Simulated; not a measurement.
Gas-phase electronic energies from the program, PBE0-D4/def2-TZVP geometries. CBS: MP2 limit from def2 TZ/QZ plus the TZ coupled-cluster correction, frozen cores. For Se outer-core shells are correlated without core-valence functions, which leaves a few kJ/mol of doubt a bond. Scalar relativity is left out up to krypton. Each species was taken in one conformer, which may not be the lowest.

`CB(C)[SeH]` → `CCB[SeH]`  (isomerisation)

| species | HF/def2-QZVPP energy (Eh) |
| --- | --- |
| `CB(C)[SeH]` | -2504.47159 |
| `CCB[SeH]` | -2504.45225 |

Work out ΔE.

ΔE = (-2504.45225) − (-2504.47159) = 0.01934 Eh = +50.8 kJ/mol. CCSD(T)/CBS gives +55.9 kJ/mol.

Largest T1 diagnostic among the species: 0.011.

In def2-TZVPP, CCSD(T) changes the Hartree–Fock value by +3.8 kJ/mol (the triples alone add +0.4 kJ/mol) and MP2 changes it by +6.5 kJ/mol.

Wall times of runs on species here: CCSD(T)/def2-TZVPP single point (2 runs), 2 to 2.5 min each. They ran on 4 threads of Arm Neoverse V1 or Arm Neoverse V2. Shared hosts; development build.
